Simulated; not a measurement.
Reactions of H₆O₃SSi₂, SMILES `O[SiH2]S[SiH](O)O`.

Program: an electronic-structure code. Geometries: PBE0-D4/def2-TZVP. ΔE: electronic, gas phase. CCSD(T)/CBS is the MP2 limit (def2-TZVPP, def2-QZVPP) plus CCSD(T) − MP2 in def2-TZVPP, frozen cores. Functionals use def2-TZVPP. B3LYP here is the variant with VWN-RPA as its local correlation; programs differ in this. def2 core potentials past Kr. For Ga, Ge, Sn outer-core shells are correlated without core-valence functions, which leaves a few kJ/mol of doubt a bond. Scalar relativity is left out up to krypton. One conformer a species, not always the lowest.

| reaction | CCSD(T)/CBS(def2) (eV) |
| --- | --- |
| `O[SiH2]S[SiH](O)O` + `[CH3][GaH][SiH3]` → `O[SiH2][GaH][SiH3]` + `CS[SiH](O)O` | 1.26 |
| `O[SiH2]S[SiH](O)O` + `CN[Si](F)(F)F` → `O[SiH](O)N[Si](F)(F)F` + `CS[SiH2]O` | -0.34 |
| `O[SiH2]S[SiH](O)O` + `O[SiH](F)CCl` → `O[SiH](O)S[SiH2]Cl` + `OC[SiH](O)F` | 0.48 |
| `O[SiH2]S[SiH](O)O` + `[SiH3][SiH2]Cl` → `O[SiH2][SiH3]` + `O[SiH](O)S[SiH2]Cl` | 0.21 |
| `O[SiH2]S[SiH](O)O` + `O[SiH](F)CS` → `O[SiH](O)S[SiH](O)O` + `F[SiH2]CS` | ? |
| `O[SiH2]S[SiH](O)O` + `C[O][GeH2][OH]` → `O[SiH2][O][GeH2][OH]` + `CS[SiH](O)O` | ? |
| `O[SiH2]S[SiH](O)O` + `[Cl][SnH3]` → `O[SiH2][SnH2][Cl]` + `O[SiH](O)S` | 0.55 |

(1) Fill in the missing values. (An estimate is asked.)

Largest T1 diagnostic: 0.013, for `O[SiH2][GaH][SiH3]`.

## Answers

(1) The program gave: `O[SiH2]S[SiH](O)O` + `O[SiH](F)CS` → `O[SiH](O)S[SiH](O)O` + `F[SiH2]CS`: 0.00 eV; `O[SiH2]S[SiH](O)O` + `C[O][GeH2][OH]` → `O[SiH2][O][GeH2][OH]` + `CS[SiH](O)O`: -0.99 eV.

Wall times of runs on species here (5 to 13 atoms): PBE0-D4/def2-TZVPP single point (20 runs), 1.1 to 15 s each on 2 to 4 threads, plus one NVIDIA H100 GPU for 3 of the runs; PBE0-D4/def2-TZVP vibrational analysis (13 runs), 15 s to 4.2 min each on 2 to 4 threads, plus one NVIDIA H100 GPU for 2 of the runs. They ran on various AMD EPYC and Arm Neoverse processors (where recorded). Some hosts and some GPUs were shared, and the program was a development build.
